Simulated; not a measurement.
A nudged elastic band was laid between two geometries of ClH3OSn + H4Si (11 atoms, charge 0, multiplicity 1).

Theory: RKS PBE-D4/def2-SVP.

```
movable images  : 9
climbing image  : yes
spring          : 5.0 eV/Å²
optimiser       : quadratic models (default)
start path      : through a guess of the saddle point
force threshold : 0.05 eV/Å
iteration limit : 60
end points      : relaxed
```

First end point:

```xyz
11
Properties=species:S:1:pos:R:3
Sn -0.317 -0.567 -0.153
O -0.133 -0.846 1.823
H -0.985 -0.684 2.274
H 1.301 -0.529 -0.725
Cl -1.323 1.566 -0.497
H -1.418 -1.701 -0.849
Si 1.376 3.055 1.443
H 2.511 3.661 2.225
H 1.844 2.796 0.036
H 0.219 4.012 1.431
H 0.971 1.758 2.088
```

Last end point:

```xyz
11
Properties=species:S:1:pos:R:3
Sn 0.018 0.470 -0.369
O 0.346 -0.191 2.354
H -0.279 0.284 2.934
H 1.231 -0.752 -0.471
Cl -0.274 1.172 -2.657
H -1.535 -0.150 0.058
Si 0.722 2.592 0.916
H 2.023 2.345 1.639
H 0.892 3.784 0.018
H -0.317 2.918 1.961
H 1.220 0.052 2.714
```

What changes between the two ends?

Bonds broken: Sn1–O2, Si7–H11. Bonds formed: Sn1–Si7, O2–H11. ClH3OSn + H4Si becomes ClH5SiSn + H2O.

Give the energies along the band, and the barrier.

The forces met the threshold. The highest image is number 4 of 0 to 10, 1.31 eV above the first end and 1.75 eV above the last; the last end lies 0.44 eV below the first. A vibrational analysis at the climbing image gives one clearly imaginary mode, 1257i cm⁻¹: a first-order saddle point. The orbitals stay closed-shell, which can raise the energy where a bond breaks towards radicals; this wasn't checked here.

| image | path coordinate (Å) | energy (eV) | Sn1–O2 (Å) | Si7–H11 (Å) | Sn1–Si7 (Å) |
| --- | --- | --- | --- | --- | --- |
| 0 | 0.00 | 0.00 | 2.00 | 1.50 | 4.30 |
| 1 | 0.59 | 0.02 | 2.01 | 1.50 | 4.09 |
| 2 | 1.18 | 0.13 | 2.01 | 1.50 | 3.78 |
| 3 | 1.78 | 0.52 | 2.05 | 1.54 | 3.43 |
| 4 | 2.37 | 1.31 | 2.18 | 1.86 | 3.14 |
| 5 | 3.16 | 0.50 | 2.47 | 2.30 | 2.78 |
| 6 | 3.95 | -0.04 | 2.71 | 2.66 | 2.61 |
| 7 | 4.74 | -0.28 | 2.83 | 2.93 | 2.58 |
| 8 | 5.53 | -0.38 | 2.82 | 3.05 | 2.58 |
| 9 | 6.32 | -0.42 | 2.81 | 3.09 | 2.58 |
| 10 | 7.10 | -0.44 | 2.82 | 3.15 | 2.58 |

What is the geometry of the highest image?


```xyz
11
Properties=species:S:1:pos:R:3:forces:R:3
Sn -0.057 0.027 -0.112 -0.01 0.00 0.01
O 0.114 -0.244 2.040 0.00 -0.02 0.00
H -0.748 -0.300 2.510 0.00 0.00 0.00
H 1.485 -0.168 -0.854 0.00 0.00 0.00
Cl -1.381 1.773 -1.059 0.00 0.01 0.00
H -1.117 -1.325 -0.313 0.00 -0.01 0.00
Si 1.141 2.571 1.284 -0.01 -0.01 0.01
H 2.314 2.778 2.219 0.00 0.00 0.00
H 1.675 2.832 -0.106 0.00 0.00 0.00
H 0.116 3.637 1.580 0.00 -0.01 0.00
H 0.505 0.942 1.906 0.01 0.04 0.00
```

What are the harmonic wavenumbers there?

1257i, 45, 102, 119, 141, 286, 320, 343, 374, 381, 433, 480, 495, 643, 672, 708, 816, 886, 904, 1058, 1311, 1848, 1869, 2101, 2123, 2143, 3614 cm⁻¹.

The band took 13 iterations and roughly 7 core-minutes.

The run took 120 s on 4 threads of Arm Neoverse V2 (shared host), peak memory 0.17 GiB.
